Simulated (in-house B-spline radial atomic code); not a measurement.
## Neutral thorium: [Rn] 6d2 7s2

Computed with a radial B-spline atomic code at the basis-set limit: Dirac-Kohn-Sham LDA PW92, spherical fractional occupations, Fermi nucleus of rms radius 5.7848 fm.

Z_r = [3n² - l(l+1)]/(2<r>); Z_e = n√(-2ε); the last column is Slater's effective charge. Values are occupation-weighted means over j. An effective charge above Z reflects the relativistic contraction of the inner shells.

```json
{"shell": "1s", "electrons": "2", "ε (eV)": "-109580", "<r> (bohr)": "0.01412", "Z_r": "106.26", "Z_e": "89.75", "Slater": "89.70"}
{"shell": "2s", "electrons": "2", "ε (eV)": "-20302", "<r> (bohr)": "0.05851", "Z_r": "102.55", "Z_e": "77.26", "Slater": "85.85"}
{"shell": "2p", "electrons": "6", "ε (eV)": "-17301", "<r> (bohr)": "0.05411", "Z_r": "92.41", "Z_e": "71.32", "Slater": "85.85"}
{"shell": "3s", "electrons": "2", "ε (eV)": "-5087", "<r> (bohr)": "0.1522", "Z_r": "88.68", "Z_e": "58.01", "Slater": "78.75"}
{"shell": "3p", "electrons": "6", "ε (eV)": "-4233.5", "<r> (bohr)": "0.1551", "Z_r": "80.61", "Z_e": "52.92", "Slater": "78.75"}
{"shell": "3d", "electrons": "10", "ε (eV)": "-3338.9", "<r> (bohr)": "0.1422", "Z_r": "73.82", "Z_e": "47.00", "Slater": "68.85"}
{"shell": "4s", "electrons": "2", "ε (eV)": "-1277.7", "<r> (bohr)": "0.3319", "Z_r": "72.32", "Z_e": "38.76", "Slater": "62.25"}
{"shell": "4p", "electrons": "6", "ε (eV)": "-994.15", "<r> (bohr)": "0.3546", "Z_r": "64.87", "Z_e": "34.19", "Slater": "62.25"}
{"shell": "4d", "electrons": "10", "ε (eV)": "-663.9", "<r> (bohr)": "0.3711", "Z_r": "56.59", "Z_e": "27.94", "Slater": "50.85"}
{"shell": "4f", "electrons": "14", "ε (eV)": "-328.03", "<r> (bohr)": "0.3708", "Z_r": "48.54", "Z_e": "19.64", "Slater": "39.45"}
{"shell": "5s", "electrons": "2", "ε (eV)": "-281.63", "<r> (bohr)": "0.698", "Z_r": "53.72", "Z_e": "22.75", "Slater": "32.35"}
{"shell": "5p", "electrons": "6", "ε (eV)": "-193.67", "<r> (bohr)": "0.7814", "Z_r": "46.71", "Z_e": "18.86", "Slater": "32.35"}
{"shell": "5d", "electrons": "10", "ε (eV)": "-90.474", "<r> (bohr)": "0.931", "Z_r": "37.06", "Z_e": "12.89", "Slater": "18.85"}
{"shell": "6s", "electrons": "2", "ε (eV)": "-45.833", "<r> (bohr)": "1.536", "Z_r": "35.16", "Z_e": "11.01", "Slater": "12.25"}
{"shell": "6p", "electrons": "6", "ε (eV)": "-24.093", "<r> (bohr)": "1.869", "Z_r": "28.35", "Z_e": "7.98", "Slater": "12.25"}
{"shell": "7s", "electrons": "2", "ε (eV)": "-4.5615", "<r> (bohr)": "4.05", "Z_r": "18.15", "Z_e": "4.05", "Slater": "3.15"}
{"shell": "6d", "electrons": "2", "ε (eV)": "-3.217", "<r> (bohr)": "3.156", "Z_r": "16.16", "Z_e": "2.92", "Slater": "3.65"}
```

The least bound orbital is 6d5/2 at -3.007 eV, while the most diffuse is 7s1/2 (<r> = 4.05 bohr against 3.225 bohr): energy order and size order differ.

Spin-orbit splittings of the orbital energies (j = l + 1/2 above j = l - 1/2 when positive): 2p 3429 eV, 3p 785.2 eV, 3d 161.3 eV, 4p 202.6 eV, 4d 37.5 eV, 4f 9.562 eV, 5p 46.73 eV, 5d 6.869 eV, 6p 7.936 eV, 6d 0.525 eV.

For the 1s electron the small component carries 12.1 % of the norm, the zero-frequency Breit interaction raises the level by 472.8 eV, self-energy by 320 eV, and vacuum polarisation lowers it by 77.24 eV.

Run time: the calculation behind this needed 2.9 s of wall time on one thread (processor not recorded).
